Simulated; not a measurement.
The numbers below are computed, except where a source is named.
All-electron atom: Rn10+ in [Xe] 4f14 5d8 (the NIST ground configuration). Code: a radial shooting solver on a logarithmic mesh with Libxc functionals. Model: Dirac Kohn-Sham, PBE, spin-unpolarised, spherical densities, point nucleus; open shells are shared between the two j in proportion to 2j + 1.

Radial electron density D(r) = 4 pi r^2 rho(r):

| r (bohr) | D(r) (e/bohr) |
|---|---|
| 0.0007654 | 11.20 |
| 0.0008769 | 13.58 |
| 0.001005 | 16.41 |
| 0.00116 | 19.98 |
| 0.001329 | 23.98 |
| 0.001523 | 28.65 |
| 0.001745 | 34.07 |
| 0.001999 | 40.29 |
| 0.00229 | 47.33 |
| 0.002624 | 55.21 |
| 0.003006 | 63.85 |
| 0.003444 | 73.16 |
| 0.003977 | 83.50 |
| 0.004557 | 93.41 |
| 0.005221 | 103.1 |
| 0.005981 | 111.9 |
| 0.006853 | 119.4 |
| 0.007851 | 125.1 |
| 0.008995 | 128.3 |
| 0.01031 | 128.9 |
| 0.01181 | 127.0 |
| 0.01363 | 123.0 |
| 0.01562 | 118.4 |
| 0.0179 | 114.7 |
| 0.0205 | 113.7 |
| 0.02349 | 116.9 |
| 0.02691 | 124.8 |
| 0.03083 | 136.5 |
| 0.03533 | 149.4 |
| 0.04047 | 159.6 |
| 0.04674 | 163.6 |
| 0.05355 | 159.0 |
| 0.06135 | 148.2 |
| 0.07029 | 136.5 |
| 0.08053 | 130.5 |
| 0.09226 | 134.0 |
| 0.1057 | 144.8 |
| 0.1211 | 154.7 |
| 0.1387 | 153.8 |
| 0.1602 | 137.2 |
| 0.1836 | 113.7 |
| 0.2103 | 95.63 |
| 0.241 | 91.95 |
| 0.2761 | 100.0 |
| 0.3163 | 107.6 |
| 0.3624 | 103.5 |
| 0.4151 | 86.16 |
| 0.4756 | 63.46 |
| 0.5493 | 44.20 |
| 0.6293 | 34.58 |
| 0.721 | 30.62 |
| 0.826 | 27.52 |
| 0.9464 | 22.53 |
| 1.084 | 15.97 |
| 1.242 | 9.603 |
| 1.423 | 4.837 |
| 1.63 | 2.014 |
| 1.883 | 0.6330 |
| 2.157 | 0.1647 |
| 2.472 | 0.03203 |
| 2.832 | 0.004450 |
| 3.244 | 0.0004203 |

D(r) has 4 maxima, at r = 0.00990, 0.0464, 0.129, 0.327 bohr, and minima at 0.0199, 0.0818, 0.232 bohr, inside which lie 2.04, 10.94, 30.06 electrons.

Timing: the calculation behind this took 0.23 s of wall time on one thread (processor not recorded).
